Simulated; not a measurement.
The first iterations of a band of CH4GeOS (8 atoms, charge 0, multiplicity 1).

These are results of an electronic-structure code, RKS PBE0-D4/def2-SVP, not measurements.

```json
{
  "movable images": "7",
  "climbing image": "yes",
  "spring": "5.0 eV/Å²",
  "optimiser": "quadratic models (default)",
  "start path": "through a guess of the saddle point",
  "force threshold": "0.03 eV/Å",
  "iteration limit": "60",
  "end points": "relaxed"
}
```

Initial state:

```xyz
8
Properties=species:S:1:pos:R:3
O -0.831 0.278 -1.517
C -0.464 0.558 -0.215
S -1.455 -0.351 1.031
Ge 0.714 -0.672 0.755
H -0.192 0.704 -2.101
H -0.390 1.633 0.019
H 1.614 -0.229 1.913
H 1.095 -1.978 0.059
```

Final state:

```xyz
8
Properties=species:S:1:pos:R:3
O -0.316 0.557 -1.944
C -0.335 0.969 0.683
S -1.215 -0.135 1.606
Ge 0.890 -0.592 0.857
H -0.251 1.263 -1.274
H -1.269 0.426 -2.011
H 1.771 -0.745 2.100
H 0.818 -1.800 -0.074
```

| iteration | highest image above the first end (eV) | largest band force component (eV/Å) |
| --- | --- | --- |
| 1 | 8.684 | 42.250 |
| 2 | 4.087 | 3.428 |
| 3 | 4.278 | 1.431 |
| 4 | 3.762 | 1.535 |
| 5 | 3.389 | 1.526 |

Task: Does the band converge within its limit, and where does its top end?

Result: The run converged. It ended after 16 iterations with the highest image 3.248 eV above the first end. The profile has 2 maxima (images 3, 6) with wells between them (image 5): this band takes more than one step, which may be the mechanism or a detour left from its start path. Neighbouring images differ by up to 1.7 eV, so the band resolves the path poorly. A vibrational analysis at the climbing image gives one clearly imaginary mode, 1281i cm⁻¹: a first-order saddle point. The orbitals stay closed-shell, which can raise the energy where a bond breaks towards radicals; this wasn't checked here.

The run took 3.8 min on 2 threads of Arm Neoverse V2 (shared host), peak memory 0.23 GiB.
